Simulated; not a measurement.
Nudged elastic band run: BrCl3H4O2W

Input file:

```yaml
crystal:
  periodic: [false, false, false]
  atoms:
    - { symbol: W, position_ang: [0.061593, -0.277871, -0.044649] }
    - { symbol: O, position_ang: [-0.383784, -0.173273, 1.732727] }
    - { symbol: H, position_ang: [-0.901693, 0.396615, 2.391378] }
    - { symbol: O, position_ang: [1.863207, -0.570182, 0.410384] }
    - { symbol: H, position_ang: [2.533398, -1.099133, -0.063637] }
    - { symbol: Cl, position_ang: [-0.70473, 2.098201, -0.188528] }
    - { symbol: Cl, position_ang: [-2.059698, -0.992575, -0.678667] }
    - { symbol: H, position_ang: [0.226442, -1.935441, -0.425696] }
    - { symbol: Cl, position_ang: [0.746398, 0.137475, -2.233651] }
    - { symbol: Br, position_ang: [-1.967056, 2.145651, 3.030149] }
    - { symbol: H, position_ang: [-1.527076, 2.370035, 1.609291] }
basis:
  gaussian: { orbitals: def2-SVP }
hamiltonian:
  xc: pbe
neb:
  order_check: false
  images: 7
  f_tol: 0.03
  max_iterations: 60
  final_atoms:
    - { symbol: W, position_ang: [-0.37284093, 0.16648372, -0.16468207] }
    - { symbol: O, position_ang: [0.17088178, 0.46384031, 2.11886733] }
    - { symbol: H, position_ang: [-0.66918541, 0.39836965, 2.62361576] }
    - { symbol: O, position_ang: [1.38095388, -0.44798875, -0.05365326] }
    - { symbol: H, position_ang: [1.87684127, -0.83306099, 0.69529404] }
    - { symbol: Cl, position_ang: [0.34556376, 2.4595307, 0.14431976] }
    - { symbol: Cl, position_ang: [-1.13297074, -1.94439061, -1.12237826] }
    - { symbol: H, position_ang: [-0.74192739, -1.1127457, 0.86003694] }
    - { symbol: Cl, position_ang: [-0.72252535, 0.74548247, -2.37775582] }
    - { symbol: Br, position_ang: [-2.60840794, 0.76307747, 0.75784833] }
    - { symbol: H, position_ang: [0.36061807, 1.44090374, 2.05758827] }
  initial_path:
    images:
      - { positions_ang: [[0.061593, -0.277871, -0.044649], [-0.383784, -0.173273, 1.732727], [-0.901693, 0.396615, 2.391378], [1.863207, -0.570182, 0.410384], [2.533398, -1.099133, -0.063637], [-0.70473, 2.098201, -0.188528], [-2.059698, -0.992575, -0.678667], [0.226442, -1.935441, -0.425696], [0.746398, 0.137475, -2.233651], [-1.967056, 2.145651, 3.030149], [-1.527076, 2.370035, 1.609291]] }
      - { positions_ang: [[0.05395556, -0.2093018, -0.02989187], [-0.31246454, -0.12324889, 1.8746727], [-0.93158505, 0.23133747, 2.44097506], [1.88933382, -0.42082594, 0.3387169], [2.47998416, -1.05418899, -0.01359634], [-0.52982065, 2.170124, -0.14626126], [-2.13348741, -0.7548271, -0.53907977], [0.18409374, -1.88238703, -0.30958866], [0.60136095, 0.09427123, -2.2681337], [-1.99774797, 2.05254318, 2.46688326], [-1.41662161, 1.99600586, 1.72440468]] }
      - { positions_ang: [[0.04631812, -0.14073259, -0.01513475], [-0.24114508, -0.07322478, 2.0166184], [-0.96147709, 0.06605994, 2.49057211], [1.91546064, -0.27146988, 0.26704981], [2.42657032, -1.00924498, 0.03644431], [-0.35491131, 2.242047, -0.10399452], [-2.20727681, -0.51707919, -0.39949253], [0.14174547, -1.82933306, -0.19348131], [0.4563239, 0.05106746, -2.3026164], [-2.02843995, 1.95943536, 1.90361752], [-1.30616721, 1.62197673, 1.83951836]] }
      - { positions_ang: [[0.03868068, -0.07216339, -0.00037762], [-0.16982562, -0.02320067, 2.1585641], [-0.99136914, -0.09921759, 2.54016917], [1.94158746, -0.12211382, 0.19538271], [2.37315648, -0.96430097, 0.08648497], [-0.18000196, 2.31397, -0.06172777], [-2.28106622, -0.27933129, -0.2599053], [0.09939721, -1.7762791, -0.07737397], [0.31128685, 0.00786369, -2.3370991], [-2.05913192, 1.86632754, 1.34035178], [-1.19571282, 1.24794759, 1.95463204]] }
      - { positions_ang: [[0.03104323, -0.00359418, 0.01437951], [-0.09850616, 0.02682343, 2.3005098], [-1.02126119, -0.26449512, 2.58976622], [1.96771428, 0.02724224, 0.12371561], [2.31974264, -0.91935696, 0.13652562], [-0.00509262, 2.385893, -0.01946103], [-2.35485563, -0.04158339, -0.12031806], [0.05704895, -1.72322513, 0.03873337], [0.1662498, -0.03534008, -2.3715818], [-2.08982389, 1.77321972, 0.77708604], [-1.08525842, 0.87391845, 2.06974572]] }
      - { positions_ang: [[-0.06992781, 0.03892529, -0.03038589], [-0.03115917, 0.13607765, 2.25509918], [-0.93324224, -0.09877892, 2.59822861], [1.82102418, -0.09156551, 0.07937339], [2.2090173, -0.89778296, 0.27621773], [0.08257148, 2.40430243, 0.02148416], [-2.04938441, -0.5172852, -0.37083311], [-0.14269514, -1.57060527, 0.24405926], [-0.05594399, 0.15986556, -2.37312531], [-2.21946991, 1.52068416, 0.77227661], [-0.7237893, 1.01566477, 2.06670636]] }
      - { positions_ang: [[-0.17089885, 0.08144477, -0.07515128], [0.03618781, 0.24533187, 2.20968857], [-0.8452233, 0.06693727, 2.60669099], [1.67433408, -0.21037325, 0.03503117], [2.09829196, -0.87620897, 0.41590983], [0.17023557, 2.42271185, 0.06242936], [-1.74391318, -0.992987, -0.62134816], [-0.34243922, -1.41798542, 0.44938515], [-0.27813777, 0.35507119, -2.37466881], [-2.34911592, 1.2681486, 0.76746718], [-0.36232018, 1.15741109, 2.063667]] }
      - { positions_ang: [[-0.27186989, 0.12396425, -0.11991667], [0.1035348, 0.35458609, 2.16427795], [-0.75720436, 0.23265346, 2.61515338], [1.52764398, -0.329181, -0.00931104], [1.98756662, -0.85463498, 0.55560193], [0.25789967, 2.44112128, 0.10337456], [-1.43844196, -1.46868881, -0.87186321], [-0.54218331, -1.26536556, 0.65471105], [-0.50033156, 0.55027683, -2.37621232], [-2.47876193, 1.01561303, 0.76265775], [-0.00085105, 1.29915742, 2.06062764]] }
      - { positions_ang: [[-0.37284093, 0.16648372, -0.16468207], [0.17088178, 0.46384031, 2.11886733], [-0.66918541, 0.39836965, 2.62361576], [1.38095388, -0.44798875, -0.05365326], [1.87684127, -0.83306099, 0.69529404], [0.34556376, 2.4595307, 0.14431976], [-1.13297074, -1.94439061, -1.12237826], [-0.74192739, -1.1127457, 0.86003694], [-0.72252535, 0.74548247, -2.37775582], [-2.60840794, 0.76307747, 0.75784833], [0.36061807, 1.44090374, 2.05758827]] }
```

Command:

```bash
$ dft run input.yaml --threads 4 --pin off --max-ram 5120MiB --backend cpu --events-out ev --progress --plain --runs-dir out
```

Output, in part (warnings, iteration lines):

```
NEB end point (image 0): max|allowed force component| = 1.969e-2 eV/Å (the criterion of neb.relax_end_points is 1.000e-2)
NEB end point (image 8): max|allowed force component| = 2.402e-2 eV/Å (the criterion of neb.relax_end_points is 1.000e-2)
NEB iter   1: max|band force component| = 9.337e1 eV/Å  barrier→ = 20.7519 eV  barrier← = 20.9576 eV  Δτ_max = 0.1992 Å  (862 SCF iters)
NEB iter   2: max|band force component| = 4.739e1 eV/Å  barrier→ = 9.8789 eV  barrier← = 10.0847 eV  Δτ_max = 0.2000 Å  (338 SCF iters)
NEB iter   3: max|band force component| = 2.502e1 eV/Å  barrier→ = 4.5886 eV  barrier← = 4.7943 eV  Δτ_max = 0.2000 Å  (313 SCF iters)
NEB iter   4: max|band force component| = 1.286e1 eV/Å  barrier→ = 2.2665 eV  barrier← = 2.4722 eV  Δτ_max = 0.2000 Å  (306 SCF iters)
NEB iter   5: max|band force component| = 5.537e0 eV/Å  barrier→ = 1.3093 eV  barrier← = 1.5150 eV  Δτ_max = 0.2000 Å  (304 SCF iters)
NEB iter   6: max|band force component| = 2.822e0 eV/Å  barrier→ = 1.5761 eV  barrier← = 1.7818 eV  Δτ_max = 0.2000 Å  (274 SCF iters)
NEB iter   7: max|band force component| = 8.530e-1 eV/Å  barrier→ = 0.9908 eV  barrier← = 1.1965 eV  Δτ_max = 0.2000 Å  (285 SCF iters)
NEB iter   8: max|band force component| = 1.498e0 eV/Å  barrier→ = 0.8510 eV  barrier← = 1.0568 eV  Δτ_max = 0.1008 Å  (272 SCF iters)
NEB iter   9: max|band force component| = 1.249e0 eV/Å  barrier→ = 0.8169 eV  barrier← = 1.0226 eV  Δτ_max = 0.1037 Å  (271 SCF iters)
NEB iter  10: max|band force component| = 6.437e-1 eV/Å  barrier→ = 0.7535 eV  barrier← = 0.9592 eV  Δτ_max = 0.1010 Å  (272 SCF iters)
NEB iter  11: max|band force component| = 3.555e-1 eV/Å  barrier→ = 0.7170 eV  barrier← = 0.9227 eV  CI = image 4  Δτ_max = 0.1020 Å  (261 SCF iters)
NEB iter  12: max|band force component| = 3.509e-1 eV/Å  barrier→ = 0.7503 eV  barrier← = 0.9561 eV  CI = image 4  Δτ_max = 0.1009 Å  (262 SCF iters)
NEB iter  13: max|band force component| = 7.297e-1 eV/Å  barrier→ = 0.8191 eV  barrier← = 1.0248 eV  CI = image 4  Δτ_max = 0.0505 Å  (265 SCF iters)
NEB iter  14: max|band force component| = 7.571e-1 eV/Å  barrier→ = 0.8332 eV  barrier← = 1.0389 eV  CI = image 4  Δτ_max = 0.1013 Å  (251 SCF iters)
NEB iter  15: max|band force component| = 7.235e-1 eV/Å  barrier→ = 0.8500 eV  barrier← = 1.0558 eV  CI = image 4  Δτ_max = 0.2000 Å  (274 SCF iters)
NEB iter  16: max|band force component| = 4.885e-1 eV/Å  barrier→ = 0.8304 eV  barrier← = 1.0362 eV  CI = image 4  Δτ_max = 0.0748 Å  (261 SCF iters)
NEB iter  17: max|band force component| = 3.427e-1 eV/Å  barrier→ = 0.8091 eV  barrier← = 1.0148 eV  CI = image 4  Δτ_max = 0.1192 Å  (262 SCF iters)
NEB iter  18: max|band force component| = 2.587e-1 eV/Å  barrier→ = 0.7931 eV  barrier← = 0.9988 eV  CI = image 4  Δτ_max = 0.0976 Å  (262 SCF iters)
NEB iter  19: max|band force component| = 2.066e-1 eV/Å  barrier→ = 0.7728 eV  barrier← = 0.9785 eV  CI = image 4  Δτ_max = 0.2000 Å  (260 SCF iters)
NEB iter  20: max|band force component| = 4.049e-1 eV/Å  barrier→ = 0.7568 eV  barrier← = 0.9626 eV  CI = image 4  Δτ_max = 0.1012 Å  (261 SCF iters)
NEB iter  21: max|band force component| = 2.025e-1 eV/Å  barrier→ = 0.7374 eV  barrier← = 0.9431 eV  CI = image 4  Δτ_max = 0.1017 Å  (267 SCF iters)
NEB iter  22: max|band force component| = 1.932e-1 eV/Å  barrier→ = 0.7137 eV  barrier← = 0.9194 eV  CI = image 4  Δτ_max = 0.1005 Å  (276 SCF iters)
NEB iter  23: max|band force component| = 1.958e-1 eV/Å  barrier→ = 0.6906 eV  barrier← = 0.8964 eV  CI = image 4  Δτ_max = 0.1004 Å  (276 SCF iters)
NEB iter  24: max|band force component| = 2.043e-1 eV/Å  barrier→ = 0.6675 eV  barrier← = 0.8732 eV  CI = image 4  Δτ_max = 0.1001 Å  (276 SCF iters)
NEB iter  25: max|band force component| = 2.038e-1 eV/Å  barrier→ = 0.6462 eV  barrier← = 0.8520 eV  CI = image 4  Δτ_max = 0.1016 Å  (274 SCF iters)
NEB iter  26: max|band force component| = 2.216e-1 eV/Å  barrier→ = 0.6256 eV  barrier← = 0.8313 eV  CI = image 4  Δτ_max = 0.1015 Å  (272 SCF iters)
NEB iter  27: max|band force component| = 1.611e-1 eV/Å  barrier→ = 0.6053 eV  barrier← = 0.8111 eV  CI = image 4  Δτ_max = 0.1006 Å  (256 SCF iters)
NEB iter  28: max|band force component| = 1.636e-1 eV/Å  barrier→ = 0.5856 eV  barrier← = 0.7913 eV  CI = image 4  Δτ_max = 0.1010 Å  (268 SCF iters)
NEB iter  29: max|band force component| = 2.966e-1 eV/Å  barrier→ = 0.5718 eV  barrier← = 0.7776 eV  CI = image 4  Δτ_max = 0.0503 Å  (275 SCF iters)
NEB iter  30: max|band force component| = 2.544e-1 eV/Å  barrier→ = 0.5658 eV  barrier← = 0.7715 eV  CI = image 4  Δτ_max = 0.0504 Å  (244 SCF iters)
NEB iter  31: max|band force component| = 2.492e-1 eV/Å  barrier→ = 0.5630 eV  barrier← = 0.7687 eV  CI = image 4  Δτ_max = 0.0504 Å  (253 SCF iters)
NEB iter  32: max|band force component| = 1.830e-1 eV/Å  barrier→ = 0.5625 eV  barrier← = 0.7683 eV  CI = image 4  Δτ_max = 0.0502 Å  (243 SCF iters)
NEB iter  33: max|band force component| = 1.496e-1 eV/Å  barrier→ = 0.5620 eV  barrier← = 0.7677 eV  CI = image 4  Δτ_max = 0.0503 Å  (245 SCF iters)
NEB iter  34: max|band force component| = 1.802e-1 eV/Å  barrier→ = 0.5616 eV  barrier← = 0.7673 eV  CI = image 4  Δτ_max = 0.0250 Å  (246 SCF iters)
NEB iter  35: max|band force component| = 1.543e-1 eV/Å  barrier→ = 0.5615 eV  barrier← = 0.7672 eV  CI = image 4  Δτ_max = 0.0250 Å  (244 SCF iters)
NEB iter  36: max|band force component| = 1.224e-1 eV/Å  barrier→ = 0.5615 eV  barrier← = 0.7672 eV  CI = image 4  Δτ_max = 0.0251 Å  (248 SCF iters)
NEB iter  37: max|band force component| = 9.847e-2 eV/Å  barrier→ = 0.5615 eV  barrier← = 0.7672 eV  CI = image 4  Δτ_max = 0.0503 Å  (250 SCF iters)
NEB iter  38: max|band force component| = 9.534e-2 eV/Å  barrier→ = 0.5615 eV  barrier← = 0.7672 eV  CI = image 4  Δτ_max = 0.0251 Å  (230 SCF iters)
NEB iter  39: max|band force component| = 9.079e-2 eV/Å  barrier→ = 0.5615 eV  barrier← = 0.7672 eV  CI = image 4  Δτ_max = 0.0252 Å  (233 SCF iters)
NEB iter  40: max|band force component| = 8.846e-2 eV/Å  barrier→ = 0.5615 eV  barrier← = 0.7672 eV  CI = image 4  Δτ_max = 0.0125 Å  (233 SCF iters)
NEB iter  41: max|band force component| = 7.974e-2 eV/Å  barrier→ = 0.5615 eV  barrier← = 0.7672 eV  CI = image 4  Δτ_max = 0.0125 Å  (236 SCF iters)
NEB iter  42: max|band force component| = 6.648e-2 eV/Å  barrier→ = 0.5615 eV  barrier← = 0.7672 eV  CI = image 4  Δτ_max = 0.0125 Å  (232 SCF iters)
NEB iter  43: max|band force component| = 6.151e-2 eV/Å  barrier→ = 0.5615 eV  barrier← = 0.7672 eV  CI = image 4  Δτ_max = 0.0252 Å  (233 SCF iters)
NEB iter  44: max|band force component| = 8.023e-2 eV/Å  barrier→ = 0.5615 eV  barrier← = 0.7672 eV  CI = image 4  Δτ_max = 0.0504 Å  (231 SCF iters)
NEB iter  45: max|band force component| = 1.246e-1 eV/Å  barrier→ = 0.5615 eV  barrier← = 0.7672 eV  CI = image 4  Δτ_max = 0.0507 Å  (234 SCF iters)
NEB iter  46: max|band force component| = 1.219e-1 eV/Å  barrier→ = 0.5615 eV  barrier← = 0.7672 eV  CI = image 4  Δτ_max = 0.0507 Å  (228 SCF iters)
NEB iter  47: max|band force component| = 1.184e-1 eV/Å  barrier→ = 0.5615 eV  barrier← = 0.7672 eV  CI = image 4  Δτ_max = 0.0501 Å  (235 SCF iters)
NEB iter  48: max|band force component| = 1.381e-1 eV/Å  barrier→ = 0.5615 eV  barrier← = 0.7672 eV  CI = image 4  Δτ_max = 0.0250 Å  (230 SCF iters)
NEB iter  49: max|band force component| = 9.785e-2 eV/Å  barrier→ = 0.5615 eV  barrier← = 0.7672 eV  CI = image 4  Δτ_max = 0.0250 Å  (231 SCF iters)
NEB iter  50: max|band force component| = 7.498e-2 eV/Å  barrier→ = 0.5615 eV  barrier← = 0.7672 eV  CI = image 4  Δτ_max = 0.0250 Å  (229 SCF iters)
NEB iter  51: max|band force component| = 5.159e-2 eV/Å  barrier→ = 0.5615 eV  barrier← = 0.7672 eV  CI = image 4  Δτ_max = 0.0250 Å  (230 SCF iters)
NEB iter  52: max|band force component| = 3.854e-2 eV/Å  barrier→ = 0.5615 eV  barrier← = 0.7672 eV  CI = image 4  Δτ_max = 0.0251 Å  (227 SCF iters)
NEB iter  53: max|band force component| = 3.153e-2 eV/Å  barrier→ = 0.5615 eV  barrier← = 0.7672 eV  CI = image 4  Δτ_max = 0.0251 Å  (230 SCF iters)
NEB iter  54: max|band force component| = 3.194e-2 eV/Å  barrier→ = 0.5615 eV  barrier← = 0.7672 eV  CI = image 4  Δτ_max = 0.0251 Å  (219 SCF iters)
NEB iter  55: max|band force component| = 3.770e-2 eV/Å  barrier→ = 0.5615 eV  barrier← = 0.7672 eV  CI = image 4  Δτ_max = 0.0125 Å  (214 SCF iters)
NEB iter  56: max|band force component| = 3.948e-2 eV/Å  barrier→ = 0.5615 eV  barrier← = 0.7672 eV  CI = image 4  Δτ_max = 0.0125 Å  (219 SCF iters)
NEB iter  57: max|band force component| = 4.124e-2 eV/Å  barrier→ = 0.5615 eV  barrier← = 0.7672 eV  CI = image 4  Δτ_max = 0.0125 Å  (219 SCF iters)
NEB iter  58: max|band force component| = 4.240e-2 eV/Å  barrier→ = 0.5615 eV  barrier← = 0.7672 eV  CI = image 4  Δτ_max = 0.0125 Å  (222 SCF iters)
NEB iter  59: max|band force component| = 4.381e-2 eV/Å  barrier→ = 0.5615 eV  barrier← = 0.7672 eV  CI = image 4  Δτ_max = 0.0250 Å  (223 SCF iters)
NEB iter  60: max|band force component| = 4.410e-2 eV/Å  barrier→ = 0.5615 eV  barrier← = 0.7672 eV  CI = image 4  Δτ_max = 0.0500 Å  (228 SCF iters)
Error: NEB band did not converge after 60 iterations: max|band force component| = 4.41e-2 eV/Å (threshold 3.0e-2); raise `neb.max_iterations` in a new run, which can start from the last band evaluated (`neb.initial_path`, with `crystal.atoms` and `neb.final_atoms` set to its first and last images), …
```

The run ended unconverged. The band didn't meet its force threshold, so its energies are provisional: the largest band force was still 0.04 eV/Å, and over the last iterations the top stayed at 0.56 eV. Neighbouring images lie up to 2.1 Å apart, so the band is torn or far too coarse. The orbitals stay closed-shell, which can raise the energy where a bond breaks towards radicals; this wasn't checked here.

Final band (atoms are numbered from 1 in the order of the input):

```json
{"image": "0", "path coordinate (Å)": "0.00", "energy (eV)": "0.00", "Br10–H11 (Å)": "1.50", "W1–Br10 (Å)": "4.41", "O2–H11 (Å)": "2.79"}
{"image": "1", "path coordinate (Å)": "2.08", "energy (eV)": "0.11", "Br10–H11 (Å)": "1.51", "W1–Br10 (Å)": "4.26", "O2–H11 (Å)": "2.77"}
{"image": "2", "path coordinate (Å)": "4.16", "energy (eV)": "0.43", "Br10–H11 (Å)": "1.45", "W1–Br10 (Å)": "4.06", "O2–H11 (Å)": "3.11"}
{"image": "3", "path coordinate (Å)": "6.23", "energy (eV)": "0.20", "Br10–H11 (Å)": "1.45", "W1–Br10 (Å)": "4.43", "O2–H11 (Å)": "1.95"}
{"image": "4", "path coordinate (Å)": "8.31", "energy (eV)": "0.56", "Br10–H11 (Å)": "1.59", "W1–Br10 (Å)": "3.19", "O2–H11 (Å)": "1.38"}
{"image": "5", "path coordinate (Å)": "9.89", "energy (eV)": "-0.07", "Br10–H11 (Å)": "2.29", "W1–Br10 (Å)": "2.59", "O2–H11 (Å)": "1.00"}
{"image": "6", "path coordinate (Å)": "11.48", "energy (eV)": "0.28", "Br10–H11 (Å)": "2.60", "W1–Br10 (Å)": "2.60", "O2–H11 (Å)": "0.99"}
{"image": "7", "path coordinate (Å)": "13.06", "energy (eV)": "0.14", "Br10–H11 (Å)": "2.87", "W1–Br10 (Å)": "2.51", "O2–H11 (Å)": "0.99"}
{"image": "8", "path coordinate (Å)": "14.64", "energy (eV)": "-0.21", "Br10–H11 (Å)": "3.31", "W1–Br10 (Å)": "2.49", "O2–H11 (Å)": "1.00"}
```

Time of the run: 10 min on 4 threads of Intel(R) Xeon(R) 6975P-C (Granite Rapids) (shared host), peak memory 0.35 GiB.
